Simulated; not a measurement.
`C[B](C)[ZnH]` + NH₃ → `CB(C)N` + `[ZnH2]` at 500 K and 1 bar (cleavage of the B–Zn bond).

Gas-phase electronic energies from the program, PBE0-D4/def2-TZVP geometries. CBS: MP2 limit from def2 TZ/QZ plus the TZ coupled-cluster correction, frozen cores. This one scheme is used for every species. Scalar relativity is left out up to krypton. One conformer a species, not always the lowest.

```json
{"species": "`C[B](C)[ZnH]`", "CCSD(T)/CBS energy (Eh)": "-1883.46486", "H − E (kJ/mol)": "262.1", "S (J/(mol·K))": "425.3"}
{"species": "NH₃", "CCSD(T)/CBS energy (Eh)": "-56.50880", "H − E (kJ/mol)": "108.2", "S (J/(mol·K))": "211.8"}
{"species": "`CB(C)N`", "CCSD(T)/CBS energy (Eh)": "-160.48988", "H − E (kJ/mol)": "318.4", "S (J/(mol·K))": "371.9"}
{"species": "`[ZnH2]`", "CCSD(T)/CBS energy (Eh)": "-1779.54550", "H − E (kJ/mol)": "48.1", "S (J/(mol·K))": "221.7"}
```

H − E and S are ideal-gas, rigid-rotor, harmonic terms from PBE0-D4/def2-TZVP, for one conformer and one mirror image of each species. 1 Eh = 2625.50 kJ/mol, R = 8.31446 J/(mol·K).

**Question.** By hand: ΔE, ΔH, ΔS and ΔG.

**Answer.** ΔE = (-160.48988) + (-1779.54550) − (-1883.46486) − (-56.50880) = -0.06172 Eh = -162.0 kJ/mol. Δ(H − E) = 318.4 + 48.1 − 262.1 − 108.2 = -3.8, so ΔH = -165.8 kJ/mol. ΔS = 371.9 + 221.7 − 425.3 − 211.8 = -43.5 J/(mol·K). ΔG = -165.8 − 500 × (-43.5)/1000 = -144.1 kJ/mol.

**Question.** By hand: the equilibrium constant, and the temperature at which ΔG would vanish if ΔH and ΔS stayed fixed.

**Answer.** log₁₀ K = −ΔG/(RT ln 10) = 15.1. ΔG = 0 at ΔH/ΔS = 3811 K, far beyond where these terms or the molecules hold.

ΔH outweighs TΔS. A doubt of 5 kJ/mol in ΔE shifts log₁₀ K by 0.5 here. Other conformers and mirror images would add mixing entropy, several J/(mol·K) or more a flexible species. Modes under 60 cm⁻¹, often nearly free rotors, make the harmonic entropy too high. These are equilibria of isolated gas molecules and say nothing of rates. Largest T1 diagnostic: 0.016 (customary marks: 0.02 for closed shells, 0.045 for open ones).

Wall-clock times of runs on species here (3 to 12 atoms): PBE0-D4/def2-TZVP relaxation (4 runs), 2.4 to 34 s each; PBE0-D4/def2-TZVP vibrational analysis (4 runs), 7.5 s to 3.2 min each. They ran on 2 to 4 threads of AMD EPYC 7R13 or Arm Neoverse V2 (where recorded). Some hosts were shared with other jobs. The program was a development build.
